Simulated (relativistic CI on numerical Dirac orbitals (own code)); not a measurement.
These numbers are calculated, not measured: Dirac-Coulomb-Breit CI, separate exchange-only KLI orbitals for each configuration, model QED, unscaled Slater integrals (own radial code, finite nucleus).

The strongest absorption lines from the ground level of an ion, among the configurations computed and to levels below about 15900 eV (vacuum wavelength in nm, gf): 0.07840 (0.016), 0.08010 (0.031), 0.08862 (0.029), 0.09254 (0.072), 0.11691 (0.059), 0.13170 (0.28), 0.38407 (1.2), 4.1120 (0.045).

Q: Which ion is it?
A. Rg XCIX
B. Rg CIII
C. Lr XCIII
D. Rg CI

A: D. Rg CI has 11 electrons and the ground level 3s 2S_1/2; the strongest line goes to 3p 2P°_3/2. The pattern of lines fixes the number of electrons, and along that sequence the line energies rise steadily with the charge (about as its square where n changes within one kind of shell, about linearly where n is kept but much faster in heavy ions where fine structure, which grows about as Z⁴, sets the gap, and irregularly where shells cross), which fixes Z. Configurations outside the model, such as inner-shell arrays, can give stronger lines. At this charge energies of transitions that change n are usually good to better than 1 %, and those within a shell (Δn = 0) to a few per cent.

Timing: the run behind this took 0.52 s on one thread (processor not recorded).
